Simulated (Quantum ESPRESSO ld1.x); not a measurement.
All-electron atom: W IV in [Xe] 4f14 5d3. Calculated with ld1.x of Quantum ESPRESSO 7.5: scalar-relativistic Kohn-Sham, PBE, spin-unpolarised, spherical densities, point nucleus.

Normalised radial functions P(r) = r R(r), r in bohr:

r,4d,5p
0.003306,0.0005,0.0126
0.004409,0.0010,0.0202
0.005881,0.0022,0.0320
0.007844,0.0047,0.0500
0.01046,0.0101,0.0765
0.01395,0.0213,0.1132
0.01861,0.0439,0.1600
0.02482,0.0873,0.2112
0.03311,0.1660,0.2512
0.04415,0.2969,0.2513
0.05889,0.4884,0.1755
0.07855,0.7157,0.0043
0.1048,0.8878,-0.2201
0.1397,0.8396,-0.3634
0.1864,0.4095,-0.2569
0.2486,-0.3791,0.1208
0.3315,-1.1907,0.4937
0.4422,-1.5595,0.4585
0.5897,-1.3242,-0.0747
0.7866,-0.7768,-0.7305
1.049,-0.3112,-1.0457
1.399,-0.0801,-0.8909
1.866,-0.0119,-0.5050
2.489,-0.0009,-0.1876
3.32,0.0000,-0.0421
4.428,0.0000,-0.0049
5.906,0.0000,-0.0002

4d: eigenvalue -267.52 eV, 1 radial node at r = 0.219 bohr, <r> = 0.511 bohr, 90 % of the charge inside 0.766 bohr. 5p: eigenvalue -71.826 eV, 3 radial nodes at r = 0.0790, 0.230, 0.571 bohr, <r> = 1.24 bohr, 90 % of the charge inside 1.80 bohr.

Time and hardware: the calculation behind this took 1.6 s (wall time) on one thread (processor not recorded).
